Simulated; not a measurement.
`[F][In]([F])[F]` + `O=C=[N][SnH3]` → `O=C=[N][In]([F])[F]` + `[F][SnH3]`  (redistribution)

Calculated with an electronic-structure code (gas phase, PBE0-D4/def2-TZVP geometries, no zero-point term in ΔE). CCSD(T)/CBS is the MP2 limit (def2-TZVPP, def2-QZVPP) plus CCSD(T) − MP2 in def2-TZVPP, frozen cores. Functionals use def2-TZVPP. def2 core potentials past Kr. For In, Sn outer-core shells are correlated without core-valence functions, which leaves a few kJ/mol of doubt a bond. Each species was taken in one conformer, which may not be the lowest.

Question: Is it downhill or uphill in electronic energy at CCSD(T)/CBS, and by how much? (Estimate.)

Answer: Computed: Downhill: ΔE = -4.5 kcal/mol.

Question: What do these levels give: LDA (SPW92), revPBE-D4, r2SCAN0-D4, BHLYP-D4, ωB97X-V, ωB97M-V, PBE, BLYP, CAM-B3LYP, LC-ωPBE, MP2/def2-TZVPP, CCSD/def2-TZVPP? (Estimate.)

Answer: Computed: LDA (SPW92) -4.4, revPBE-D4 -3.6, r2SCAN0-D4 -4.6, BHLYP-D4 -4.7, ωB97X-V -4.3, ωB97M-V -4.4, PBE -4.1, BLYP -4.3, CAM-B3LYP -4.6, LC-ωPBE -3.9, MP2/def2-TZVPP -3.7, CCSD/def2-TZVPP -4.2 kcal/mol.

Largest T1 diagnostic among the species: 0.018.

In def2-TZVPP, CCSD(T) changes the Hartree–Fock value by +1.0 kcal/mol (the triples alone add +0.2 kcal/mol) and MP2 changes it by +1.3 kcal/mol. Leaving LDA and LC-ωPBE aside and taking each functional with its dispersion term where it has one, the values spread over 1.1 kcal/mol, from BHLYP-D4 to revPBE-D4. At CCSD(T), def2-SVP lies +1.4 kcal/mol from the extrapolated value and def2-TZVPP +0.6 kcal/mol.

Wall times of runs on species here (4 to 7 atoms): revPBE-D4/def2-TZVPP single point (4 runs), 0.75 to 1.6 s each on 2 to 4 threads; LC-wPBE/def2-TZVPP single point (2 runs), 1.3 to 1.9 s each on 4 threads; wB97X-V/def2-TZVPP single point (4 runs), 2.6 to 17 s each on 2 to 4 threads; PBE0-D4/def2-TZVP vibrational analysis (4 runs), 22 to 84 s each on 2 to 4 threads. They ran on Arm Neoverse V1 or Arm Neoverse V2 (where recorded). Some hosts were shared with other jobs. The program was a development build.
